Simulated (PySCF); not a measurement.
Molfile (atoms numbered from 1):
```
C6H6O2
     RDKit          3D

 14 14  0  0  0  0  0  0  0  0999 V2000
   -2.0945   -0.2431   -0.4860 C   0  0  0  0  0  0  0  0  0  0  0  0
   -1.1630    0.7255    0.1966 C   0  0  0  0  0  0  0  0  0  0  0  0
   -1.5625    1.7458    0.7154 O   0  0  0  0  0  0  0  0  0  0  0  0
    0.2740    0.3764    0.2084 C   0  0  0  0  0  0  0  0  0  0  0  0
    0.9587   -0.7575   -0.3502 C   0  0  0  0  0  0  0  0  0  0  0  0
    2.2733   -0.5824   -0.0502 C   0  0  0  0  0  0  0  0  0  0  0  0
    2.4482    0.5652    0.6466 O   0  0  0  0  0  0  0  0  0  0  0  0
    1.2495    1.1373    0.7992 C   0  0  0  0  0  0  0  0  0  0  0  0
   -2.0240   -1.2388   -0.0202 H   0  0  0  0  0  0  0  0  0  0  0  0
   -1.8176   -0.3600   -1.5458 H   0  0  0  0  0  0  0  0  0  0  0  0
   -3.1235    0.1285   -0.4121 H   0  0  0  0  0  0  0  0  0  0  0  0
    0.5277   -1.5899   -0.9017 H   0  0  0  0  0  0  0  0  0  0  0  0
    3.1712   -1.1599   -0.2532 H   0  0  0  0  0  0  0  0  0  0  0  0
    1.2061    2.0777    1.3421 H   0  0  0  0  0  0  0  0  0  0  0  0
  1  2  1  0
  2  3  2  0
  2  4  1  0
  4  5  1  0
  5  6  2  0
  6  7  1  0
  7  8  1  0
  8  4  2  0
  1  9  1  0
  1 10  1  0
  1 11  1  0
  5 12  1  0
  6 13  1  0
  8 14  1  0
M  END
```

[PySCF 2.14: σ from GIAO-B3LYP/pcSseg-1; PBE0-D3(BJ)/def2-SVP geometry; B3LYP/pcJ-1 coupling constants (without the spin–dipole term); single conformer; no solvent; averaged over atoms made equivalent by symmetry, fast rotation or ring inversion; non-relativistic Hamiltonian]

Q: Predict the 2D correlation tables (HSQC, COSY, HMBC).

A: 

HSQC (one-bond C–H):
```tsv
δH	δC	¹J(C,H) (Hz)
8.03 (H14)	152.6 (C8)	220
7.24 (H13)	147.6 (C6)	215
6.58 (H12)	115.6 (C5)	184
2.37 (H9/H10/H11)	30.1 (C1)	134
```

COSY cross peaks (|J| ≥ 2 Hz):
```tsv
δH	δH	abs. J (Hz)	bonds
7.24 (H13)	6.58 (H12)	2.4	3
```

HMBC (two and three bonds, |J| ≥ 2.5 Hz):
```tsv
δH	δC [abs. J in Hz]
8.03 (H14)	147.6 (C6) [8.8], 132.6 (C4) [11.3], 115.6 (C5) [5.1]
7.24 (H13)	152.6 (C8) [7.0], 132.6 (C4) [5.6], 115.6 (C5) [13.6]
6.58 (H12)	152.6 (C8) [6.7], 147.6 (C6) [11.1], 132.6 (C4) [4.7]
2.37 (H9/H10/H11)	194.5 (C2) [5.5]
```

Scale: ¹H and ¹³C vs TMS (reference shieldings calculated alike).

Short H···H contacts in this conformer between protons four or more bonds apart (candidates for NOE cross peaks, intensity ∝ r⁻⁶): H9···H12 2.72 Å.

Unscaled 3J(H,H) at this level run about 10 % above measured values. Shifts are as computed. Against solution values, carbons near 30 ppm lie about +2 ppm off and those near 130 ppm about +6 ppm. Of 1211 compounds with measured shifts, 218 miss one by over three times the rms of a fit or turn the order of signals round; such compounds aren't used in these exercises.

Wall time of the runs with 14 atoms in the input: B3LYP/pcSseg-1 NMR shielding, 18 s; B3LYP/pcJ-1 indirect spin-spin coupling, 52 s. They ran on one thread (processor not recorded). This isn't a like-for-like benchmark.
